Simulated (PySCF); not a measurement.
SMILES Nc1cc[o+]c(B(F)F)c1, [C$_{5}$H$_{5}$BF$_{2}$NO]+, charge +1

Molfile (atoms numbered from 1):
```
C5H5BF2NO
     RDKit          3D

 15 15  0  0  0  0  0  0  0  0999 V2000
   -2.0472   -1.2213    0.6164 N   0  0  0  0  0  0  0  0  0  0  0  0
   -1.0805   -0.3720    0.3187 C   0  0  0  0  0  0  0  0  0  0  0  0
   -1.2694    1.0390    0.3616 C   0  0  0  0  0  0  0  0  0  0  0  0
   -0.2275    1.8549    0.0470 C   0  0  0  0  0  0  0  0  0  0  0  0
    0.9645    1.3954   -0.2971 O   0  0  0  0  0  0  0  0  0  0  0  0
    1.2004    0.0766   -0.3566 C   0  0  0  0  0  0  0  0  0  0  0  0
    2.6787   -0.3261   -0.7697 B   0  0  0  0  0  0  0  0  0  0  0  0
    3.5702    0.5921   -0.9842 F   0  0  0  0  0  0  0  0  0  0  0  0
    2.9507   -1.5981   -0.8767 F   0  0  0  0  0  0  0  0  0  0  0  0
    0.2206   -0.8238   -0.0652 C   0  0  0  0  0  0  0  0  0  0  0  0
   -1.8986   -2.2240    0.5833 H   0  0  0  0  0  0  0  0  0  0  0  0
   -2.9687   -0.8996    0.8921 H   0  0  0  0  0  0  0  0  0  0  0  0
   -2.2273    1.4812    0.6405 H   0  0  0  0  0  0  0  0  0  0  0  0
   -0.2734    2.9459    0.0496 H   0  0  0  0  0  0  0  0  0  0  0  0
    0.4541   -1.8889   -0.1279 H   0  0  0  0  0  0  0  0  0  0  0  0
  1  2  1  0
  2  3  2  0
  3  4  1  0
  4  5  2  0
  5  6  1  0
  6  7  1  0
  7  8  1  0
  7  9  1  0
  6 10  2  0
 10  2  1  0
  1 11  1  0
  1 12  1  0
  3 13  1  0
  4 14  1  0
 10 15  1  0
M  CHG  1   5   1
M  END
```

Method used: TDDFT CAM-B3LYP/aug-cc-pVDZ excited states, vertical, gas phase in PySCF 2.14.0. Geometry: PBE0-D3(BJ)/def2-SVP.

Task: How strongly do the lowest singlets absorb one photon, and two photons of half the energy?

Result: δ for parallel linear polarisation; σ at the peak of a Lorentzian of half width 0.1 eV, single beam; Ω is circular over linear.
| state | E (eV) | f | photon λ (nm) | δ (au) | σ (GM) | Ω | main |
| --- | --- | --- | --- | --- | --- | --- | --- |
| S1 | 5.24 | 0.192 | 473 | 70.5 | 0.71 | 1.49 | HOMO→LUMO 0.87 |
| S2 | 5.54 | 0.063 | 447 | 18.4 | 0.21 | 1.26 | HOMO−1→LUMO 0.55, HOMO→LUMO+1 0.38 |
| S3 | 6.12 | 0.276 | 405 | 12.4 | 0.17 | 1.50 | HOMO→LUMO+1 0.55, HOMO−1→LUMO 0.40 |
| S4 | 6.61 | 0.003 | 375 | 0.32 | 0.01 | 1.50 | HOMO−2→LUMO 0.92 |
| S5 | 7.12 | 0.468 | 348 | 132 | 2.45 | 0.58 | HOMO−1→LUMO+1 0.89 |
| S6 | 7.27 | 0.000 | 341 | 0.24 | 0.01 | 1.36 | HOMO−3→LUMO 0.90 |

Among these, the strongest one-photon state is S5, the strongest two-photon state S5.

The PySCF run behind this (15 atoms in its input) needed 96 s of wall time on one thread of Arm Neoverse V2. The host was shared with other jobs.
